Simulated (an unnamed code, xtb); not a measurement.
Parents of the type HO-SiH2-X, proton removed and the species left after one step. Gas-phase values, no solvent. One relaxed conformer stands for each flexible species; it need not be the lowest. The site is fixed along the series; a substituent can offer a better one. Strings in code marks are SMILES.

Quantity: gas-phase deprotonation enthalpy at 298 K, in eV. Thermal and zero-point terms are GFN2-xTB rigid-rotor harmonic values (xtb).

Level: frozen-core CCSD(T)/def2-TZVPD // CAM-B3LYP-D3(BJ)/def2-TZVPD (unnamed code).

| species | E (Ha) | H(298 K) − E (Ha) |
|---|---|---|
| `N#C[SiH2]O` | -458.73162 | 0.04436 |
| `N#C[SiH2][O-]` | -458.18359 | 0.03222 |
| H+ | 0 | 0.00236 |

Problem. Work out the gas-phase deprotonation enthalpy at 298 K.

Solution. H = E + (H − E) for each species, with 5/2 RT for the lone particle. The enthalpy of the separated products less that of the bound species is 0.53825 Ha, or 14.65 eV.
